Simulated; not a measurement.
Gas-phase electronic energies from the program, PBE0-D4/def2-TZVP geometries. CBS: MP2 limit from def2 TZ/QZ plus the TZ coupled-cluster correction, frozen cores. One conformer a species, not always the lowest.

`BCCO` + `CSB(O)F` → `OCCBF` + `CSBO`  (redistribution)

`BCCO`:

Z-matrix (Å, degrees):
```
C
C 1 1.515
B 1 1.550 2 117.8
H 1 1.099 2 111.5 3 -130.0
H 1 1.107 2 108.9 3 116.3
O 2 1.413 1 113.7 3 -169.3
H 2 1.092 1 109.9 3 -51.2
H 2 1.099 1 109.9 3 66.1
H 3 1.199 1 121.5 2 13.5
H 3 1.197 1 120.0 2 -169.4
H 6 0.961 2 108.3 1 -59.4
```

`CSB(O)F`:

Cartesian coordinates in Å:
```
C -0.678 -1.285 -0.394
S -1.073 -0.061 0.879
B 0.255 1.128 0.639
O 1.207 0.960 -0.310
F 0.283 2.203 1.433
H -1.436 -2.065 -0.324
H -0.711 -0.836 -1.384
H 0.305 -1.719 -0.220
H 1.849 1.675 -0.319
```

`OCCBF`:

Z-matrix (Å, degrees):
```
C
C 1 1.522
O 1 1.412 2 112.6
H 1 1.099 2 110.0 3 124.2
H 1 1.092 2 110.4 3 -118.0
B 2 1.555 1 116.6 3 -60.8
H 2 1.100 1 109.9 3 61.4
H 2 1.100 1 110.7 3 175.7
H 3 0.961 1 108.0 2 70.6
F 6 1.333 2 120.0 1 1.2
H 6 1.200 2 124.0 1 -178.7
```

`CSBO`:

```xyz
9

C    -1.217   -1.096    0.088
S    -0.894    0.571   -0.537
B     0.825    0.818   -0.092
O     1.403    1.999   -0.423
H    -0.322   -1.502    0.556
H    -2.023   -1.056    0.819
H    -1.517   -1.739   -0.740
H     1.426   -0.050    0.481
H     2.321    2.055   -0.152
```

```json
{"species": "`BCCO`", "HF/CBS(def2) energy (Eh)": "-179.41136"}
{"species": "`CSB(O)F`", "HF/CBS(def2) energy (Eh)": "-637.00679"}
{"species": "`OCCBF`", "HF/CBS(def2) energy (Eh)": "-278.39779"}
{"species": "`CSBO`", "HF/CBS(def2) energy (Eh)": "-538.02300"}
```

Work out ΔE.

ΔE = (-278.39779) + (-538.02300) − (-179.41136) − (-637.00679) = -0.00264 Eh = -0.07 eV. CCSD(T)/CBS gives -0.18 eV.

Largest T1 diagnostic among the species: 0.013.

From PBE to PBE0 (25 % exact exchange), in def2-TZVPP and without D4, ΔE moves by +0.04 eV. In def2-TZVPP, CCSD(T) changes the Hartree–Fock value by −0.11 eV (the triples alone add −0.02 eV) and MP2 changes it by −0.11 eV.

Wall times of runs on species here (9 to 11 atoms): PBE0-D4/def2-TZVPP single point (4 runs), 1.6 to 4.3 s each on 2 to 4 threads; PBE0-D4/def2-TZVP relaxation (4 runs), 23 to 72 s each on 2 to 4 threads; CCSD(T)/def2-TZVPP single point (4 runs), 57 s to 3.3 min each on 2 to 4 threads; PBE0-D4/def2-TZVP vibrational analysis (3 runs), 74 s to 3 min each on 2 threads. They ran on various Arm Neoverse and Intel Xeon processors. The hosts were shared with other jobs. The program was a development build.
